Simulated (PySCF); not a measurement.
CsF, charge -1, doublet, at the geometry of the source list (a state made from the parent by changing its charge; the spin is typed, not shown lowest) (core potentials on Cs).

Here is a job for PySCF.
```python
from pyscf import gto, scf, dft, solvent

mol = gto.Mole()
mol.atom = '''
    Cs   -0.598000   -0.529900   -0.836400
    F     0.598000    0.529900    0.836400
'''
mol.basis = 'def2-tzvp'
mol.ecp = {'Cs': 'def2-tzvp'}
mol.charge = -1
mol.spin = 1
mol.verbose = 4
mol.build()

mf = dft.UKS(mol)
mf.xc = 'b3lyp'
mf = mf.PCM()
mf.with_solvent.method = 'IEF-PCM'
mf.with_solvent.eps = 2.3741
mf.with_solvent.lebedev_order = 11
mf.kernel()
```

Task: What does this run give for the HOMO energy, nuclear repulsion energy, Mulliken (on the basis functions themselves) charges in atom order, number of basis functions?

Result: 
```
Quantity                                                                         Result
------------------------------------------------------------------  -------------------
HOMO energy                                                                    -0.71 eV
nuclear repulsion energy                                                     18.5282 Eh
Mulliken (on the basis functions themselves) charges in atom order  Cs1 -0.24, F2 -0.76
number of basis functions                                                            60
```

These values belong to the state on which the SCF converged, which isn't shown to be the lowest.
